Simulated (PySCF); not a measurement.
Job file and geometry (Å, from GFN2-xTB) of an NMR shielding run on `C1C[AsH][AlH][NH]1`, C₂H₇AlAsN, PySCF, GIAO PBE0/pcSseg-1 NMR shielding, non-relativistic, gas phase; density fitting, a coarse starting grid and PySCF grid level 2 are the driver's defaults:

```
$ OMP_NUM_THREADS=1 python probes_run.py task.json out

{"job": {"kind": "nmr", "xc": "PBE0", "basis": "pcSseg-1"}, "charge": 0, "multiplicity": 1}
C     -0.382159    -0.804770     0.570565
C     -1.200621     0.000295    -0.440318
As    -0.560636     1.875248    -0.796858
Al     1.561745     0.752884    -0.619504
N      1.043404    -0.706046     0.272924
H     -0.710690    -1.852998     0.530192
H     -0.600618    -0.435530     1.585431
H     -2.244193     0.026167    -0.109791
H     -1.182099    -0.519675    -1.404610
H     -0.325663     2.196367     0.677383
H      3.041335     0.921015    -1.009752
H      1.561394    -1.453643     0.718310
```

**Question.** Write the output of this run.

**Answer.** 
```
coarse grid: 46472 points
cycle   1  E = -2612.6452905049  dE = -4.389e-01  |g| = 7.852e-01  |ddm| = 3.261e+00
cycle   2  E = -2612.5585877910  dE =  8.670e-02  |g| = 8.633e-01  |ddm| = 9.572e-01
cycle   3  E = -2612.6896595818  dE = -1.311e-01  |g| = 2.693e-01  |ddm| = 8.109e-01
cycle   4  E = -2612.7065538314  dE = -1.689e-02  |g| = 3.746e-02  |ddm| = 2.302e-01
cycle   5  E = -2612.7066695593  dE = -1.157e-04  |g| = 1.366e-02  |ddm| = 3.485e-02
cycle   6  E = -2612.7067125363  dE = -4.298e-05  |g| = 3.816e-03  |ddm| = 1.635e-02
cycle   7  E = -2612.7067163159  dE = -3.780e-06  |g| = 8.264e-04  |ddm| = 3.869e-03
final grid: 95976 points
cycle   8  E = -2612.7067119882  dE = -5.434e-08  |g| = 8.724e-04  |ddm| = 2.376e-03
cycle   9  E = -2612.7067119044  dE =  8.374e-08  |g| = 1.098e-03  |ddm| = 1.921e-03
cycle  10  E = -2612.7067121548  dE = -2.503e-07  |g| = 1.348e-04  |ddm| = 9.617e-04
cycle  11  E = -2612.7067121592  dE = -4.413e-09  |g| = 2.019e-05  |ddm| = 1.466e-04
cycle  12  E = -2612.7067121593  dE = -8.276e-11  |g| = 5.799e-06  |ddm| = 2.201e-05
converged SCF energy = -2612.7067121593

GIAO shielding tensors (ppm)
atom      isotropic    diamagn.    paramagn.     s11        s22        s33       span
  0 C      134.749     242.485    -107.737    123.782    130.949    149.515     25.733
  1 C      157.038     247.844     -90.806    134.168    157.987    178.958     44.790
  2 As    1896.485    2877.612    -981.128   1633.354   1870.762   2185.337    551.983
  3 Al     316.998     796.148    -479.150    248.940    323.761    378.292    129.352
  4 N      169.542     319.446    -149.903    101.344    179.511    227.772    126.427
  5 H       28.060      29.130      -1.070     22.470     26.964     34.747     12.277
  6 H       28.442      29.677      -1.235     23.556     26.825     34.944     11.387
  7 H       29.213      29.517      -0.304     22.470     27.843     37.324     14.854
  8 H       30.255      30.294      -0.039     24.303     27.762     38.698     14.395
  9 H       30.094      29.482       0.611     22.868     25.727     41.687     18.819
 10 H       26.510      28.482      -1.971     22.962     23.284     33.284     10.322
 11 H       28.514      31.290      -2.776     21.609     26.055     37.878     16.269
```

Relativistic effects, spin–orbit coupling among them, are left out; they matter for As and for the light atoms bonded to it.

Size and cost of the density-fitted run: 151 basis functions, 19 s wall time on 1 thread of an Arm Neoverse V1, shared host; peak memory 0.67 GiB.
